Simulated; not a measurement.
Isoelectronic series with 6 electrons, all held in the configuration [He] 2s2 2p2, which need not be the ground one along the series. Method: scalar-relativistic Kohn-Sham, r2SCAN, spin-polarised, spherical densities, finite nucleus; open shells are filled with parallel spins first (spin-orbit coupling, left out, can overturn this in heavy ions); meta-GGA in the generalised Kohn-Sham scheme; Fermi nuclear charge, rms radius of each element as measured or else 0.836 A^(1/3) + 0.57 fm; computed with a radial shooting solver on a logarithmic mesh with Libxc functionals. Total energies (hartree) and mean radii <r> (bohr):

ion     E (hartree)    2p up  2s down    2s up
C         -37.83398    1.727    1.625    1.551
Si8+     -252.16573   0.4458   0.5088   0.5007
Ti16+    -661.41125   0.2587   0.3010   0.2981
Zn24+   -1269.80867   0.1819   0.2126   0.2112
Sr32+   -2083.93455   0.1398   0.1635   0.1626
Pd40+   -3113.00277   0.1132   0.1319   0.1314
Xe48+   -4369.40687  0.09476   0.1098   0.1094
Sm56+    -5869.5095  0.08119  0.09336  0.09309
Yb64+    -7634.8838  0.07076  0.08052  0.08032
Pt72+    -9694.1966  0.06246  0.07013  0.06998
Rn80+   -12085.5583  0.05569  0.06146  0.06135
Pu88+   -14861.7191  0.05003  0.05405  0.05396
No96+   -18098.5022  0.04522  0.04753  0.04747
Ds104+  -21901.5870  0.04108  0.04169  0.04164
Og112+  -26436.2819  0.03745  0.03632  0.03630

Run times: 15 timed runs behind this took 0.06 to 0.1 s of wall time each (median 0.06 s), on one thread (processor not recorded).
